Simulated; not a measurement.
`F/C=C(\[SiH3])S` → `F/C=C\S` + `[SiH2]`  (silylene formation by 1,1-elimination)

Computed with an electronic-structure code on PBE0-D4/def2-TZVP structures; ΔE is electronic, products minus reactants. CCSD(T)/CBS is the MP2 limit (def2-TZVPP, def2-QZVPP) plus CCSD(T) − MP2 in def2-TZVPP, frozen cores. This one scheme is used for every species. Double bonds are as drawn, so ΔE can hold a change between cis and trans. DFT in def2-TZVPP. B3LYP here is the variant with VWN-RPA as its local correlation; programs differ in this. One conformer a species, not always the lowest.

`F/C=C(\[SiH3])S`:

Z-matrix (Å, degrees):
```
Si
C 1 1.878
H 1 1.483 2 110.2
H 1 1.483 2 110.2 3 -121.3
H 1 1.485 2 107.2 3 119.3
C 2 1.325 1 120.3 3 62.3
S 2 1.753 1 116.1 3 -117.6
F 6 1.344 2 120.5 1 -0.0
H 6 1.085 2 127.5 1 -180.0
H 7 1.346 2 98.1 1 179.2
```

`F/C=C\S`:

Cartesian coordinates in Å:
```
F 1.358 0.314 0.922
C 0.394 -0.560 0.598
C -0.541 -0.273 -0.292
S -0.728 1.205 -1.192
H 0.471 -1.496 1.135
H -1.288 -1.027 -0.505
H 0.334 1.837 -0.667
```

`[SiH2]`:

```xyz
3

Si   -0.662   -0.225    0.135
H     0.298   -0.377   -1.040
H     0.363    0.602    0.905
```

```
             level  ΔE (eV)  difference from CCSD(T)/CBS
            PBE-D4     2.43                         0.04
         r2SCAN-D4     2.59                         0.20
          B3LYP-D4     2.34                        -0.05
           ωB97M-V     2.35                        -0.04
            B2PLYP     2.33                        -0.06
               PBE     2.33                        -0.06
            r2SCAN     2.56                         0.17
              PBE0     2.41                         0.02
             B3LYP     2.18                        -0.21
     HF/def2-TZVPP     2.14                        -0.25
SCS-MP2/def2-TZVPP     2.43                         0.04
   CCSD/def2-TZVPP     2.27                        -0.12
CCSD(T)/def2-TZVPP     2.33                        -0.06
     HF/def2-QZVPP     2.14                        -0.25
    MP2/def2-QZVPP     2.60                         0.21
     MP2/CBS(def2)     2.62                         0.23
       CCSD(T)/CBS     2.39                            0
```

Largest T1 diagnostic among the species: 0.014.

From PBE to PBE0 (25 % exact exchange), in def2-TZVPP and without D4, ΔE moves by +0.08 eV. In def2-TZVPP, CCSD(T) changes the Hartree–Fock value by +0.20 eV (the triples alone add +0.06 eV) and MP2 changes it by +0.42 eV.

CCSD(T)/CBS has its own doubt, a few kJ/mol and more with outer-core shells, so smaller differences from it don't rank the levels.

Wall times of runs on species here (3 to 10 atoms): PBE-D4/def2-TZVPP single point (3 runs), 0.3 to 1.9 s each on 2 to 4 threads; CCSD(T)/def2-QZVPP single point, 2.1 s on 2 threads; r2SCAN-D4/def2-TZVPP single point (3 runs), 0.55 to 3.9 s each on 2 to 4 threads; wB97M-V/def2-TZVPP single point (3 runs), 0.85 to 9 s each on 2 to 4 threads; PBE0-D4/def2-TZVP relaxation (3 runs), 1.3 to 21 s each on 2 to 4 threads; CCSD(T)/def2-TZVPP single point (3 runs), 0.35 s to 1.7 min each on 2 to 4 threads. The processor was Arm Neoverse V2 (where recorded). Some hosts were shared, and the program was a development build.
